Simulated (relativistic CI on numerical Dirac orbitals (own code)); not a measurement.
**Forbidden transitions in Sg XL**

Computed by Dirac-Coulomb-Breit CI, orbitals from a KLI potential per configuration, model QED, unscaled Slater integrals (own radial code, finite nucleus).

CI space (outside the closed core [Kr] 4d10): 4f14 5s2 5p5, 4f14 5s 5p6, 4f14 5s2 5p4 5d, 4f14 5s2 5p4 5f, 4f14 5s 5p5 5d, 4f14 5s2 5p4 5g, 4f14 5s 5p5 5f, 4f13 5s2 5p6, 4f14 5s2 5p3 5d 5f, 4f14 5s 5p5 5g, 4f14 5p6 5d, 4f14 5s2 5p4 6s, 4f14 5s 5p4 5d2. Double excitations out of closed p, d and f shells are left out; levels of such configurations are missing from the list, as are those of other unlisted configurations, and high levels can miss mixing partners.

```tsv
λ vac (nm)	Lower	Upper	Type	A (s⁻¹)	log gf
2.8030	4f14 5s2 5p4 5d 2F_7/2 [5]	4f14 5s 5p4 5d2 2G_7/2 [177]	E2	5.65e+08	-3.27
2.8226	4f14 5s2 5p4 5d 2D_3/2 [6]	4f14 5s 5p4 5d2 4P_1/2 [178]	E2	7.65e+08	-3.74
2.8701	4f14 5s2 5p4 5d 2D_3/2 [6]	4f14 5s 5p4 5d2 4F_5/2 [174]	E2	8.34e+08	-3.21
2.8937	4f14 5s2 5p4 5d 2F_7/2 [7]	4f14 5s 5p4 5d2 4G_11/2 [186]	E2	9.25e+08	-2.86
2.8960	4f14 5s2 5p4 5d 4F_9/2 [8]	4f14 5s 5p4 5d2 4H_13/2 [187]	E2	8.29e+08	-2.84
3.1088	4f14 5s2 5p4 5d 2F_7/2 [5]	4f14 5s2 5p4 5g 4H_11/2 [99]	E2	3.85e+08	-3.17
3.2458	4f14 5s2 5p4 5d 4D_5/2 [3]	4f14 5s2 5p3 5d 5f 2G_7/2 [85]	E2	6.63e+08	-3.08
3.2483	4f14 5s2 5p4 5d 4D_5/2 [3]	4f14 5s2 5p3 5d 5f 2G_9/2 [84]	E2	8.60e+08	-2.87
3.2615	4f14 5s2 5p4 5d 2D_3/2 [6]	4f14 5s2 5p3 5d 5f 2P_1/2 [91]	E2	8.23e+08	-3.58
3.2739	4f14 5s2 5p4 5d 2D_3/2 [6]	4f14 5s2 5p3 5d 5f 2D_3/2 [90]	E2	7.21e+08	-3.33
3.3284	4f14 5s2 5p4 5d 4F_9/2 [8]	4f14 5s2 5p3 5d 5f 4H_13/2 [104]	E2	6.54e+08	-2.82
3.3435	4f14 5s2 5p4 5d 4F_9/2 [8]	4f14 5s2 5p4 5g 4H_11/2 [99]	E2	6.61e+07	-3.88
6.6402	4f14 5s2 5p4 5d 4D_7/2 [22]	4f14 5s2 5p4 5d 2D_5/2 [92]	M1	4.02e+07	-3.80
6.6531	4f14 5s2 5p4 5d 2F_7/2 [7]	4f14 5s2 5p4 5d 2F_7/2 [27]	E2	1.29e+06	-5.16
6.6531	4f14 5s2 5p4 5d 2F_7/2 [7]	4f14 5s2 5p4 5d 2F_7/2 [27]	M1	4.85e+06	-4.59
6.6866	4f14 5s2 5p4 5d 4F_9/2 [8]	4f14 5s2 5p4 5d 2F_7/2 [27]	E2	3.85e+06	-4.68
6.6866	4f14 5s2 5p4 5d 4F_9/2 [8]	4f14 5s2 5p4 5d 2F_7/2 [27]	M1	1.61e+07	-4.06
6.7970	4f14 5s2 5p4 5d 4D_3/2 [2]	4f14 5s2 5p4 5d 2G_7/2 [18]	E2	1.81e+06	-5.00
6.8040	4f14 5s2 5p4 5d 2F_5/2 [24]	4f14 5s2 5p4 5d 2D_5/2 [92]	M1	2.54e+07	-3.97
6.8434	4f14 5s2 5p4 5d 2F_7/2 [7]	4f14 5s2 5p4 5d 2G_9/2 [25]	M1	4.41e+06	-4.51
6.8434	4f14 5s2 5p4 5d 2F_7/2 [7]	4f14 5s2 5p4 5d 2G_9/2 [25]	E2	5.04e+06	-4.45
6.8566	4f14 5s2 5p4 5d 2F_7/2 [7]	4f14 5s2 5p4 5d 2F_5/2 [24]	E2	1.82e+06	-5.11
6.8566	4f14 5s2 5p4 5d 2F_7/2 [7]	4f14 5s2 5p4 5d 2F_5/2 [24]	M1	3.01e+07	-3.90
6.8788	4f14 5s2 5p4 5d 4F_9/2 [8]	4f14 5s2 5p4 5d 2G_9/2 [25]	E2	7.36e+06	-4.28
6.8788	4f14 5s2 5p4 5d 4F_9/2 [8]	4f14 5s2 5p4 5d 2G_9/2 [25]	M1	1.92e+07	-3.87
6.8940	4f14 5s2 5p4 5d 4D_5/2 [3]	4f14 5s2 5p4 5d 2G_7/2 [18]	M1	3.25e+06	-4.73
6.8940	4f14 5s2 5p4 5d 4D_5/2 [3]	4f14 5s2 5p4 5d 2G_7/2 [18]	E2	4.22e+06	-4.62
6.9457	4f14 5s2 5p5 2P°_3/2 [1]	4f14 5s2 5p5 2P°_1/2 [10]	E2	1.93e+07	-4.55
6.9457	4f14 5s2 5p5 2P°_3/2 [1]	4f14 5s2 5p5 2P°_1/2 [10]	M1	4.67e+07	-4.17
6.9534	4f14 5s2 5p4 5d 2F_7/2 [5]	4f14 5s2 5p4 5d 2G_7/2 [18]	E2	8.02e+06	-4.33
6.9534	4f14 5s2 5p4 5d 2F_7/2 [5]	4f14 5s2 5p4 5d 2G_7/2 [18]	M1	1.98e+07	-3.94
7.0237	4f14 5s2 5p4 5d 2P_1/2 [9]	4f14 5s2 5p4 5d 2F_5/2 [24]	E2	3.68e+06	-4.79
7.0313	4f14 5s2 5p4 5d 2F_7/2 [7]	4f14 5s2 5p4 5d 4D_7/2 [22]	E2	2.55e+06	-4.82
7.0313	4f14 5s2 5p4 5d 2F_7/2 [7]	4f14 5s2 5p4 5d 4D_7/2 [22]	M1	1.41e+07	-4.08
7.0686	4f14 5s2 5p4 5d 4F_9/2 [8]	4f14 5s2 5p4 5d 4D_7/2 [22]	E2	6.75e+06	-4.39
7.0686	4f14 5s2 5p4 5d 4F_9/2 [8]	4f14 5s2 5p4 5d 4D_7/2 [22]	M1	1.90e+07	-3.94
7.0962	4f14 5s2 5p4 5d 2D_5/2 [11]	4f14 5s2 5p4 5d 2F_7/2 [27]	M1	4.99e+06	-4.52
7.0962	4f14 5s2 5p4 5d 2D_5/2 [11]	4f14 5s2 5p4 5d 2F_7/2 [27]	E2	7.15e+06	-4.36
7.2551	4f14 5s2 5p4 5d 2D_3/2 [6]	4f14 5s2 5p4 5d 2G_7/2 [18]	E2	2.28e+06	-4.84
7.3133	4f14 5s2 5p4 5d 2P_3/2 [12]	4f14 5s2 5p4 5d 2F_7/2 [27]	E2	2.58e+06	-4.78
7.3281	4f14 5s2 5p4 5d 2D_5/2 [11]	4f14 5s2 5p4 5d 2F_5/2 [24]	M1	1.61e+07	-4.11
7.5280	4f14 5s2 5p4 5d 2D_5/2 [11]	4f14 5s2 5p4 5d 4D_7/2 [22]	M1	3.32e+06	-4.65
7.5599	4f14 5s2 5p4 5d 2P_3/2 [12]	4f14 5s2 5p4 5d 2F_5/2 [24]	E2	2.03e+06	-4.98
7.7047	4f14 5s2 5p4 5d 2D_5/2 [13]	4f14 5s2 5p4 5d 2G_9/2 [25]	E2	2.44e+06	-4.66
7.9437	4f14 5s2 5p4 5d 2D_5/2 [13]	4f14 5s2 5p4 5d 4D_7/2 [22]	M1	1.21e+07	-4.04
```

Terms are leading LS components. Brackets give the number of a level in order of energy, since labels repeat. The list gives strong lines, with weight on those to low levels, among the lowest 200 of 748 levels, so that lines to higher ones, which can be the strongest, are missing. Levels whose partners in the same complex of configurations lie outside the list can be far off, and so can their lines. Rates are taken at the computed energies, electric ones in the length gauge.

At this charge energies of transitions that change n are usually good to better than 1 %, and those within a shell (Δn = 0) to a few per cent.

LS names give the leading component of a level, which can be under half, so a name can repeat, a term be missing and a line seem to break the LS rules.

The calculation behind this needed 1.9 s of wall time on one thread of Arm Neoverse N1. The host was shared with other jobs.
